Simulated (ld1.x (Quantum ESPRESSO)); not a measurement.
Cutoff test, Br, TM

ld1.x (Quantum ESPRESSO) 7.5 input, shortened:

```
&input
   title='Br', zed=35., rel=2, dft='PZ', iswitch=3,
   config='[Ar] 3d10 4s2 4p4', rel_dist='average'
 /
 &inputp
   pseudotype=2, tm=.true., lloc=2,
   nlcc=.true., rcore=0.50
 /
3
4S  1  0   2.00   0.00  1.35  1.35  0.0
4P  2  1   4.00   0.00  1.55  1.55  0.0
3D  3  2  10.00   0.00  1.15  1.15  0.0
 &test
   configts(1)='3d10 4s2 4p4'
 /
```

Open shells are filled in proportion to 2j + 1 (rel_dist='average').

The pseudo-atom Hamiltonian at the reference potential is diagonalised in spherical Bessel functions j_l(qr) that vanish at 20 bohr, with q² up to the cutoff. All-electron valence levels (Ry): 4s -2.2479, 4p1/2 -1.3251, 4p3/2 -1.2821, 3d3/2 -5.7932, 3d5/2 -5.7132.

Task: How do the lowest levels (Ry) of each channel move with the cutoff, and are there ghosts?

Result:

```csv
cutoff (Ry),s #1,s #2,s #3,p1/2 #1,p1/2 #2,p3/2 #1,p3/2 #2,d3/2 #1,d5/2 #1,f #1,f #2,Σ f·Δε (mRy)
8,-2.2568,-0.4969,-0.1572,-1.3073,-0.2453,-1.2675,-0.2409,-0.3235,-0.3235,-0.0469,0.0527,54294.8
18,-4.3540,-2.2275,-0.4033,-1.3181,-0.2477,-1.2761,-0.2429,-0.4439,-0.4439,-0.0470,0.0526,53076.4
35,-16.8516,-2.2365,-0.4099,-1.3250,-0.2480,-1.2822,-0.2432,-0.6334,-0.6334,-0.0470,0.0526,51138.5
55,-26.4828,-2.2470,-0.4099,-2.0758,-1.3244,-3.1306,-1.2818,-1.4448,-1.4448,-0.0470,0.0526,43004.6
90,-31.8491,-2.2477,-0.4104,-7.5843,-1.3251,-8.5953,-1.2821,-4.0417,-4.0417,-0.0470,0.0526,17033.2
140,-32.9612,-2.2479,-0.4109,-10.2490,-1.3251,-11.1542,-1.2821,-5.5617,-5.5617,-0.0470,0.0526,1832.6
230,-32.9891,-2.2479,-0.4109,-10.5427,-1.3251,-11.4270,-1.2821,-5.7439,-5.7439,-0.0470,0.0526,10.1
400,-32.9935,-2.2479,-0.4109,-10.5456,-1.3251,-11.4298,-1.2821,-5.7449,-5.7449,-0.0470,0.0526,0.0
```

Result: ghost states, extra bound levels that the all-electron valence spectrum of the same l lacks: s at -448.9 eV, p3/2 at -155.5 eV, p1/2 at -143.5 eV (a true bound ghost makes a file unfit for plane-wave use); 10 mRy is reached at 260 Ry and 1 mRy at over 300 Ry.

Note: ghost states, extra bound levels that the all-electron valence spectrum of the same l lacks: s at -448.9 eV, p3/2 at -155.5 eV, p1/2 at -143.5 eV. A true bound ghost makes a file unfit for plane-wave use. The potential misses its own reference levels by up to 0.7 eV. Its largest configuration-test error is -715 meV.

Timing: the run behind this took 2.3 s of wall time on one thread (processor not recorded).
